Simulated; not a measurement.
Reactions of C₂H₆FIn (`[CH3][InH][CH2]F`).

Isolated molecules relaxed with PBE0-D4/def2-TZVP; ΔE leaves out vibrations. CCSD(T)/CBS adds triple-zeta CCSD(T) − MP2 to the extrapolated MP2 energy (def2 sets, frozen cores). This one scheme is used for every species. Elements past krypton have def2 core potentials. For Br, Ge, In, Zr outer-core shells are correlated without core-valence functions, which leaves a few kJ/mol of doubt a bond. Scalar relativity is left out up to krypton. Each species was taken in one conformer, which may not be the lowest.

Question: Order these by ΔE at CCSD(T)/CBS, lowest first. (Best estimate.)
A. `[CH3][InH][CH2]F` + `CC(F)F` → `CC(F)(F)CF` + `[CH3][InH2]`
B. `[CH3][InH][CH2]F` + `[GeH3][Br]` → `[CH3][InH][Br]` + `F[CH2][GeH3]`
C. `[CH3][InH][CH2]F` + `CB(S)Br` → `[CH3][InH][SH]` + `CB(Br)CF`
D. `[CH3][InH][CH2]F` → `[CH3][In]([CH3])[F]`
E. `[CH3][InH][CH2]F` + PH₃ → `[CH3][InH][PH2]` + `CF`
F. `[CH3][InH][CH2]F` + `FC1BN1` → `F[CH2][InH2]` + `CN1BC1F`
G. `[CH3][InH][CH2]F` + `[CH3][Zr]([F])([F])[F]` → `F[CH2][InH][F]` + `[CH3][Zr]([CH3])([F])[F]`
H. `[CH3][InH][CH2]F` + `C[CH2][Al]([OH])[F]` → `[CH3][InH][CH3]` + `[OH][Al]([F])[CH2]CF`

Answer: D (-212.7 kJ/mol), E (-95.9 kJ/mol), B (-87.8 kJ/mol), C (-68.7 kJ/mol), H (-43.1 kJ/mol), A (-15.5 kJ/mol), F (+40.9 kJ/mol), G (+126.2 kJ/mol).

Largest T1 diagnostic: 0.017, for `[CH3][Zr]([F])([F])[F]`.

Wall times of runs on species here: PBE0-D4/def2-TZVP vibrational analysis (21 runs), 7.5 s to 9.2 min each. They ran on 2 to 4 threads of various AMD EPYC, Arm Neoverse and Intel Xeon processors (where recorded), plus one NVIDIA H100 GPU for one of the runs. Some shared hosts and GPUs; development build.
